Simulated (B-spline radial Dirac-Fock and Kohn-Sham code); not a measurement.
X-ray form factors of uranium in several charge states

Method: Dirac-Fock orbitals of the configuration average with a finite nucleus. Computed with a radial B-spline solver.

Configurations: U³⁵⁺ [Kr] 4d10 4f11; U³⁷⁺ [Kr] 4d10 4f9; U³⁸⁺ [Kr] 4d10 4f8; U⁴²⁺ [Kr] 4d10 4f4; U⁴³⁺ [Kr] 4d10 4f3; U⁴⁴⁺ [Kr] 4d10 4f2. The first column is f₀ of U³⁵⁺, the others are differences from it.

```csv
s (Å⁻¹),U³⁵⁺,Δ U³⁷⁺,Δ U³⁸⁺,Δ U⁴²⁺,Δ U⁴³⁺,Δ U⁴⁴⁺
0,57.000,-2.000,-3.000,-7.000,-8.000,-9.000
0.1,56.696,-1.975,-2.963,-6.919,-7.908,-8.899
0.2,55.800,-1.900,-2.853,-6.679,-7.640,-8.601
0.3,54.351,-1.782,-2.678,-6.298,-7.210,-8.126
0.4,52.416,-1.627,-2.450,-5.797,-6.647,-7.501
0.5,50.078,-1.446,-2.183,-5.207,-5.982,-6.763
0.7,44.579,-1.049,-1.593,-3.890,-4.492,-5.105
0.9,38.645,-0.668,-1.024,-2.593,-3.019,-3.459
1.1,32.959,-0.358,-0.558,-1.500,-1.770,-2.053
1.4,25.841,-0.066,-0.114,-0.404,-0.503,-0.613
```
